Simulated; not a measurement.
All-electron atom: Cf31+ in [Kr] 4d10 4f14 5s2 5p5. Method: scalar-relativistic Kohn-Sham, PBE, spin-unpolarised, spherical densities, point nucleus; computed with a radial shooting solver on a logarithmic mesh with Libxc functionals.

Unscreened Slater integrals over Kohn-Sham orbitals (hartree).

| integral | value |
|---|---|
| F0(5p,5p) | 1.4781 |
| F2(5p,5p) | 0.79535 |
| F0(5p,5s) | 1.5407 |
| G1(5p,5s) | 1.0160 |
| F0(5p,4f) | 1.8034 |
| F2(5p,4f) | 0.59768 |
| G2(5p,4f) | 0.17945 |
| G4(5p,4f) | 0.16979 |
| F0(5p,4d) | 1.7918 |
| F2(5p,4d) | 0.61640 |
| G1(5p,4d) | 0.17362 |
| G3(5p,4d) | 0.17792 |
| F0(5s,5s) | 1.6172 |
| F0(5s,4f) | 1.9365 |
| G3(5s,4f) | 0.22543 |
| F0(5s,4d) | 1.9228 |
| G2(5s,4d) | 0.23606 |
| F0(4f,4f) | 2.9499 |
| F2(4f,4f) | 1.5445 |
| F4(4f,4f) | 1.0031 |
| F6(4f,4f) | 0.73233 |
| F0(4f,4d) | 2.8534 |
| F2(4f,4d) | 1.4222 |
| F4(4f,4d) | 0.92299 |
| G1(4f,4d) | 1.5205 |
| G3(4f,4d) | 1.0260 |
| G5(4f,4d) | 0.74679 |
| F0(4d,4d) | 2.8076 |
| F2(4d,4d) | 1.4318 |
| F4(4d,4d) | 0.96929 |

Derived for the open shells (J is the average intra-shell exchange parameter used in DFT+U). 5p: J = F2/5 = 0.1591 hartree.

The run behind this needed 0.14 s of wall time on one thread (processor not recorded).
